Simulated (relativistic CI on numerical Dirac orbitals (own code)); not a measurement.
Calculated at this level of theory: Dirac-Coulomb-Breit CI, orbitals from a KLI potential per configuration, model QED, unscaled Slater integrals (own radial code, finite nucleus).

The strongest absorption lines from the ground level of an ion, among the configurations computed and to levels below about 3310 eV (vacuum wavelength in Å, gf): 3.7762 (0.53), 3.8158 (0.73), 3.8418 (1), 4.0827 (0.69), 4.2348 (0.69), 4.2510 (0.42), 18.759 (1.5), 19.753 (0.52).

Problem. Which ion is it?
A. Au53+
B. Ac61+
C. Ac63+
D. Ac65+

Solution. C. Ac63+ has 26 electrons and the ground level 3s²3p⁶3d⁸ ³F4; the strongest line goes to 3s²3p⁵3d⁹ ³D°3. The pattern of lines fixes the number of electrons, and along that sequence the line energies rise steadily with the charge (about as its square where n changes within one kind of shell, about linearly where n is kept but much faster in heavy ions where fine structure, which grows about as Z⁴, sets the gap, and irregularly where shells cross), which fixes Z. Configurations outside the model, such as inner-shell arrays, can give stronger lines. At this charge energies of transitions that change n are usually good to better than 1 %, and those within a shell (Δn = 0) to a few per cent.

LS names give the leading component of a level, which can be under half, so a name can repeat, a term be missing and a line seem to break the LS rules.

The run behind this needed 1.5 s of wall time on one thread (processor not recorded).
